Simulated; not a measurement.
`[GeH3][S][SiH2]I` + `CO[SiH2][SiH](O)F` → `O[SiH](F)[SiH2]I` + `CO[SiH2][S][GeH3]`  (redistribution)

Computed with an electronic-structure code on PBE0-D4/def2-TZVP structures; ΔE is electronic, products minus reactants. CBS: MP2 limit from def2 TZ/QZ plus the TZ coupled-cluster correction, frozen cores. Functionals use def2-TZVPP. B3LYP here is the variant with VWN-RPA as its local correlation; programs differ in this. Elements past krypton have def2 core potentials. For Ge, I outer-core shells are correlated without core-valence functions, which leaves a few kJ/mol of doubt a bond. Scalar relativity is left out up to krypton. Each species was taken in one conformer, which may not be the lowest.

```
             level  ΔE (kJ/mol)  difference from CCSD(T)/CBS
            PBE-D4        -25.7                         -2.8
         r2SCAN-D4        -26.8                         -3.9
           PBE0-D4        -25.3                         -2.4
          B3LYP-D4        -23.8                         -0.9
           ωB97X-V        -23.6                         -0.7
           ωB97M-V        -25.9                         -3.0
            r2SCAN        -25.8                         -2.9
             B3LYP        -18.1                          4.8
     HF/def2-TZVPP        -16.3                          6.6
   CCSD/def2-TZVPP        -21.7                          1.2
CCSD(T)/def2-TZVPP        -23.3                         -0.4
    MP2/def2-QZVPP        -22.1                          0.8
SCS-MP2/def2-QZVPP        -20.0                          2.9
      HF/CBS(def2)        -15.8                          7.1
     MP2/CBS(def2)        -22.1                          0.8
    CCSD/CBS(def2)        -21.3                          1.6
       CCSD(T)/CBS        -22.9                            0
```

Largest T1 diagnostic among the species: 0.012.

The D4 term adds −5.7 kJ/mol with B3LYP and −3.2 kJ/mol with PBE0; it sums over pairs of atoms, weighted by their polarisabilities, and B3LYP, whose exchange is more repulsive, gets the larger term. In def2-TZVPP, CCSD(T) changes the Hartree–Fock value by −6.9 kJ/mol (the triples alone add −1.5 kJ/mol) and MP2 changes it by −6.1 kJ/mol.

CCSD(T)/CBS has its own doubt, a few kJ/mol and more with outer-core shells, so smaller differences from it don't rank the levels.

Wall times of runs on species here (9 to 13 atoms): PBE0-D4/def2-TZVPP single point (4 runs), 1.6 to 4.4 s each on 2 to 4 threads, plus one NVIDIA H100 GPU for 2 of the runs; B3LYP-D4/def2-TZVPP single point (4 runs), 2.5 to 6.5 s each on 2 to 4 threads, plus one NVIDIA H100 GPU for 2 of the runs; B97M-V/def2-TZVPP single point (2 runs), 3.3 to 29 s each on 4 threads; PBE0-D4/def2-TZVP vibrational analysis (2 runs), 76 s to 6.1 min each on 4 threads. They ran on various AMD EPYC and Arm Neoverse processors (where recorded). Some hosts and some GPUs were shared, so the times are rough. The program was a development build.
